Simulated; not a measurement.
Task: All-electron atom: the uranium ion U18+ in [Xe] 4f14 5d6. Method: Dirac Kohn-Sham, LB94 model potential, spin-unpolarised, spherical densities, finite nucleus; open shells fill j = l - 1/2 first; Fermi nuclear charge, rms radius 5.8571 fm; computed with a radial shooting solver on a logarithmic mesh with Libxc functionals.

Spin-orbit splittings of the eigenvalues, e(l+1/2) - e(l-1/2), with zeta = 2 splitting/(2l+1) and mean radii in bohr:

shell  occ.  splitting (eV)  zeta (eV)  <r> j=l-1/2  <r> j=l+1/2
2p        6            3855       2570      0.04565      0.05589
3p        6           887.9      592.0       0.1379       0.1563
3d       10               ?          ?       0.1347       0.1401
4p        6           231.2      154.1       0.3176       0.3538
4d       10           42.81      17.12       0.3500       0.3608
4f       14           11.34      3.239       0.3479       0.3531
5p        6           60.60      40.40       0.6711       0.7392
5d        6           10.06      4.023       0.7963       0.8160
6p        0           22.14      14.76        1.229        1.318

Estimate the 3d splitting.

Result: 180.5 eV (zeta = 72.21 eV).

Timing: the calculation behind this needed 0.33 s (wall time) on one thread (processor not recorded).
